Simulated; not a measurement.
Ligand exchange: IBr + C2H7AlO → HOI + C2H6AlBr

Species: IBr (iodine monobromide), singlet; C2H7AlO `C[CH2][AlH][OH]`, singlet; HOI (hypoiodous acid) `OI`, singlet; C2H6AlBr `C[CH2][AlH][Br]`, singlet. The partners trade Br for OH: I–Br and Al–OH bonds give way to I–OH and Al–Br.

Shapes, held fixed at every level: PBE0-D4/def2-TZVP. Flexible molecules stand in one conformer, not always the lowest. Programs: an electronic-structure code. The zero-point and thermal change to 298 K, harmonic and unscaled (PBE0-D4/def2-TZVP), is -1.0 kJ/mol.

(1) Estimate ΔH(298 K) of this reaction.

Answers

(1) The highest level, CCSD(T)/def2-TZVPP, gives ΔH(298 K) = +70.4 kJ/mol; the levels span +70.4 to +82.2. The column of differences is taken from that level and isn't an error. No measured value is set beside it here. For atoms past krypton def2 sets carry core potentials with scalar relativity. Relativity is left out for Br unless named. Correlated rows may include outer-core shells of Br, I, which these sets cover unevenly. Core time is wall time times threads, on shared x86 and Arm servers, and rough.

| level | kind | ΔH(298 K) (kJ/mol) | less CCSD(T)/def2-TZVPP | core time (sum over the molecules) |
| --- | --- | --- | --- | --- |
| SPW92/def2-TZVPP | LDA | +74.4 | +4.0 | 9.9 s |
| r2SCAN-D4/def2-TZVPP | meta-GGA | +72.5 | +2.1 | 24 s |
| BHLYP-D4/def2-TZVPP | global hybrid | +82.2 | +11.8 | 15 s |
| r2SCAN0-D4/def2-TZVPP | global hybrid | +76.6 | +6.2 | 25 s |
| MP2/def2-TZVPP | perturbation theory | +72.5 | +2.1 | – |
| CCSD(T)/def2-SVP | coupled cluster or CI | +77.3 | +6.9 | 20 s |
| CCSD/def2-TZVPP | coupled cluster or CI | +73.1 | +2.7 | – |
| CCSD(T)/def2-TZVPP | coupled cluster or CI | +70.4 | 0.0 | 5 min |

Timing: 28 timed runs behind this (inputs of 2 to 11 atoms) took 0.3 s to 1.8 min of wall time each (median 1.7 s), on 2 to 4 threads of Arm Neoverse V1 or Arm Neoverse V2 (where recorded). Among them: BHLYP-D4/def2-TZVPP single point (4 runs), 0.55 to 2.3 s each; PBE0-D4/def2-TZVP vibrational analysis (4 runs), 5 s to 1.8 min each. Each time covers all that its run computed. Some hosts were shared with other jobs. The program was a development build.
